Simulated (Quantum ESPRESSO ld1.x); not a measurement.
Task: Cm5+, 91 electrons, occupied as [Rn] 5f5. All-electron calculation, Dirac Kohn-Sham, revPBE, spin-unpolarised, spherical densities, point nucleus; open shells fill j = l - 1/2 first. Program: ld1.x of Quantum ESPRESSO 7.5. Some entries of the table are withheld. Estimate them.

| orbital | occ. | eigenvalue (hartree) | <r> (bohr) | <1/r> (bohr^-1) |
|---|---|---|---|---|
| 1s1/2 | 2 | -4729.78 | 0.01278 | 133.4 |
| 2s1/2 | 2 | -899.688 | 0.05281 | 34.02 |
| 2p1/2 | 2 | -868.354 | 0.04253 | 33.86 |
| 2p3/2 | 4 | -694.005 | 0.05334 | 23.94 |
| 3s1/2 | 2 | -231.916 | 0.1378 | 12.30 |
| 3p1/2 | 2 | -217.755 | 0.1292 | 12.17 |
| 3p3/2 | 4 | -177.127 | 0.1486 | 9.546 |
| 3d3/2 | 4 | -155.253 | (1) | 9.450 |
| 3d5/2 | 6 | -147.227 | (2) | 8.946 |
| 4s1/2 | 2 | -62.2655 | 0.2984 | 5.272 |
| 4p1/2 | 2 | -55.8209 | 0.2961 | 5.152 |
| 4p3/2 | 4 | -44.9987 | 0.3336 | 4.252 |
| 4d3/2 | 4 | -34.9106 | 0.3286 | 4.076 |
| 4d5/2 | 6 | -32.9523 | 0.3396 | 3.898 |
| 4f5/2 | 6 | (3) | 0.3249 | 3.648 |
| 4f7/2 | 8 | (4) | 0.3302 | 3.581 |
| 5s1/2 | 2 | -15.8524 | 0.6130 | 2.370 |
| 5p1/2 | 2 | -13.2720 | 0.6343 | 2.256 |
| 5p3/2 | 4 | -10.5689 | 0.7130 | 1.919 |
| 5d3/2 | 4 | -6.80582 | (5) | 1.705 |
| 5d5/2 | 6 | -6.39857 | (6) | 1.637 |
| 6s1/2 | 2 | -4.04109 | 1.305 | 1.032 |
| 6p1/2 | 2 | -3.23297 | 1.424 | 0.9342 |
| 6p3/2 | 4 | -2.71815 | 1.613 | 0.8035 |
| 5f5/2 | 5 | -2.31601 | 1.098 | 1.187 |
| 5f7/2 | 0 | -2.25618 | 1.120 | 1.162 |

Result: 
(1) 3d3/2 <r> (bohr): 0.1278
(2) 3d5/2 <r> (bohr): 0.1334
(3) 4f5/2 eigenvalue (hartree): -19.6733
(4) 4f7/2 eigenvalue (hartree): -19.1444
(5) 5d3/2 <r> (bohr): 0.7848
(6) 5d5/2 <r> (bohr): 0.8114

Cost: the calculation behind this took 1 s (wall time) on one thread (processor not recorded).
